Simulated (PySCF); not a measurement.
NICS in rings of unrelated molecules.

NICS is the negative of the GIAO shielding at a point without a nucleus: at the ring centre (0) and 1 Å above and below it (1); zz is the component along the ring normal. Level: GIAO PBE0/pcSseg-1 (PySCF, non-relativistic, gas phase) on the GFN2-xTB geometries, one conformer each. Atom numbers follow the mapped SMILES.

Task: Order these rings by mean NICS(1)zz, lowest (most negative) first (ppm).
A. ring C1–C2–C3–C4–C5 in `[CH2:1]1[CH2:2][CH2:3][CH2:4][CH2:5]1`
B. ring C4–C5–C6–N7–C8–C9 in `[CH2:1]=[C:2]([CH3:3])[c:4]1[cH:5][cH:6][n:7][cH:8][cH:9]1`
C. ring C4–S5–N6–C7–C8 in `[CH2:1]=[N:2][SiH2:3][c:4]1[s:5][n:6][cH:7][c:8]1[NH2:9]`
D. ring C2–C3–S4–C5–P7 in `[F:1][c:2]1[cH:3][s:4][c:5]([Cl:6])[p:7]1`
E. ring C4–C5–O6–C7–C8–C9 in `[CH3:1][O:2][CH2:3][C@@H:4]1[CH2:5][O:6][CH2:7][CH2:8][C:9]1=[O:10]`
F. ring C8–C9–C10 in `[CH3:1][O:2][CH2:3][C:4](=[O:5])[O:6][CH2:7][CH:8]1[CH2:9][CH2:10]1`

Result: B (-27.4), C (-26.3), F (-22.9), D (-20.8), A (-5.0), E (1.1).

| SMILES | ring | NICS(0) | NICS(1) | NICS(1)zz | HOMA | rms pucker (Å) | ring atoms with four or more neighbours |
| --- | --- | --- | --- | --- | --- | --- | --- |
| C=C(C)c1ccncc1 | 6-membered ring with N; formal bonds all aromatic | -7.2 | -11.0 | -27.4 | 0.99 | 0.00 | 0 |
| C=N[SiH2]c1sncc1N | 5-membered ring with N and S; formal bonds all aromatic | -12.2 | -11.0 | -26.3 | – | 0.00 | 0 |
| COCC(=O)OCC1CC1 | 3-membered carbocycle; formal bonds all single | -43.8 | -8.6 | -22.9 | – | 0.00 | 3 |
| Fc1csc(Cl)p1 | 5-membered ring with P and S; formal bonds all aromatic | -12.6 | -10.1 | -20.8 | 0.69 | 0.00 | 0 |
| C1CCCC1 | 5-membered carbocycle; formal bonds all single | -5.7 | -4.1 | -5.0 | – | 0.18 | 5 |
| COC[C@@H]1COCCC1=O | 6-membered ring with O; formal bonds all single | -1.4 | -1.8 | 1.1 | – | 0.23 | 4 |

NICS(0) gives another order. The isotropic NICS(1) gives another order. HOMA uses Krygowski's 1993 parameters; it is left out where a ring has a four-coordinate atom, a triple bond, no multiple bond or a kind of bond without parameters. NICS(1) and NICS(1)zz are means over the two faces.

Timing: 6 timed runs behind this (PBE0/pcSseg-1 NMR shielding; inputs of 8 to 22 atoms) needed 9.1 to 88 s of wall time each (median 41 s), on one thread of Intel Xeon at 2.7 GHz (where recorded). Some hosts were shared with other jobs, which can slow a run.
